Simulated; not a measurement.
`[CH3][Al]([F])[F]` → `[F][AlH][F]` + `[CH2]` (triplet) at 700 K and 1 bar (formal loss of a carbene).

Isolated molecules relaxed with PBE0-D4/def2-TZVP; ΔE leaves out vibrations. CCSD(T)/CBS adds triple-zeta CCSD(T) − MP2 to the extrapolated MP2 energy (def2 sets, frozen cores). This one scheme is used for every species. Triplets are unrestricted, without spin–orbit coupling.

```csv
species,CCSD(T)/CBS energy (Eh),H − E (kJ/mol),S (J/(mol·K))
`[CH3][Al]([F])[F]`,-481.63134,165.3,413.3
`[F][AlH][F]`,-442.35155,69.3,318.9
`[CH2]` (triplet),-39.09499,70.4,226.8
```

H − E and S are ideal-gas, rigid-rotor, harmonic terms from PBE0-D4/def2-TZVP, with the whole ground term of open shells counted as degenerate. 1 Eh = 2625.50 kJ/mol, R = 8.31446 J/(mol·K).

**Question.** By hand: ΔE, ΔH, ΔS and ΔG.

**Answer.** ΔE = (-442.35155) + (-39.09499) − (-481.63134) = 0.18480 Eh = 485.2 kJ/mol. Δ(H − E) = 69.3 + 70.4 − 165.3 = -25.6, so ΔH = 459.6 kJ/mol. ΔS = 318.9 + 226.8 − 413.3 = 132.4 J/(mol·K). ΔG = 459.6 − 700 × (132.4)/1000 = 366.9 kJ/mol.

**Question.** By hand: the equilibrium constant, and the temperature at which ΔG would vanish if ΔH and ΔS stayed fixed.

**Answer.** log₁₀ K = −ΔG/(RT ln 10) = -27.4. ΔG = 0 at ΔH/ΔS = 3471 K, far beyond where these terms or the molecules hold.

The number of gas molecules changes by +1, which sets the sign of ΔS. A doubt of 5 kJ/mol in ΔE shifts log₁₀ K by 0.4 here. Modes under 60 cm⁻¹, often nearly free rotors, make the harmonic entropy too high. A triplet takes part, so the spin changes. These are equilibria of isolated gas molecules and say nothing of rates. Largest T1 diagnostic: 0.013 (customary marks: 0.02 for closed shells, 0.045 for open ones).

Wall-clock times of runs on species here (3 to 7 atoms): PBE0-D4/def2-TZVP relaxation (3 runs), 2.4 to 16 s each; PBE0-D4/def2-TZVP vibrational analysis (3 runs), 1.9 to 55 s each. They ran on 2 threads of AMD EPYC 7R13 (where recorded). Some hosts were shared with other jobs. The program was a development build.
